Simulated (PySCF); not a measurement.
Here is a job for PySCF.
```python
from pyscf import gto, scf, dft

mol = gto.M(
    atom='''
C    -1.67732196   -0.50074772   -0.65125544
N    -0.57422778   -0.00792134    0.14175086
C    -0.86869143    0.33280828    1.51208061
C     0.67424499   -0.00386145   -0.38905005
C     1.78455202    0.44966916    0.53412904
O     0.88585823   -0.33651426   -1.53961564
H    -2.44944444    0.26546260   -0.74932265
H    -1.29193779   -0.75297076   -1.63723256
H    -2.11223673   -1.39244003   -0.19336541
H    -0.34513720    1.23939610    1.81400081
H    -0.59346284   -0.47578459    2.19769932
H    -1.93881019    0.51078421    1.60496050
H     2.72960926    0.32720761    0.01256754
H     1.66052237    1.49927813    0.79283406
H     1.79692460   -0.14057928    1.44710246
''',
    basis='sto-3g',
    verbose=3,
)

mf = dft.RKS(mol)
mf.xc = 'pbe0'
mf.grids.atom_grid = (99, 590)
mf.grids.prune = None
mf.kernel()
```

Task: What does this run give for the dipole moment, nuclear repulsion energy, Mulliken (on the basis functions themselves) charges in atom order, HOMO-LUMO gap?

Result: 
The dipole moment is 2.72 D and the nuclear repulsion energy is 252.4860 Eh. The Mulliken (on the basis functions themselves) charges in atom order is C1 -0.16, N2 -0.24, C3 -0.15, C4 0.22, C5 -0.27, O6 -0.25, H7 0.09, H8 0.12, H9 0.09, H10 0.10, H11 0.09, H12 0.10, H13 0.10, H14 0.09, H15 0.09 and the HOMO-LUMO gap is 8.00 eV.
